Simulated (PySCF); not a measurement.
H$_{3}$B$_{3}$Cl$_{2}$N$_{3}$, charge +1, singlet, at a GFN2-xTB geometry (a state made from the parent by changing its charge).

The PySCF input:
```python
from pyscf import gto, scf, dft

mol = gto.M(
    atom='''
Cl   -2.73072671    0.82234927    0.34660235
B    -1.27096731    0.05406610    0.02701600
N    -1.29475643   -1.33089952   -0.53880789
B    -0.05552587   -1.78948111   -0.73099154
N     1.21020199   -1.39411078   -0.57434133
B     1.27233114   -0.01011264   -0.00906130
Cl    2.77744721    0.68335351    0.26846757
N     0.01900471    0.61248138    0.25019471
H    -2.19207396   -1.76248352   -0.71168277
H     2.07935311   -1.87027065   -0.77227399
H     0.04813061    1.55114757    0.63363382
''',
    basis='6-311g**',
    charge=1,
    verbose=4,
)

mf = dft.RKS(mol)
mf.xc = 'pbe0'
mf = mf.density_fit(auxbasis='def2-universal-jkfit')
mf.kernel()
mf.analyze()
```

Question: What does this run give for the HOMO-LUMO gap, total energy, HOMO energy, number of basis functions, nuclear repulsion energy?

Answer: 
```
Item                               Value
-------------------------  -------------
HOMO-LUMO gap                    5.26 eV
total energy               -1160.5160 Eh
HOMO energy                    -13.34 eV
number of basis functions            178
nuclear repulsion energy     434.6052 Eh
```
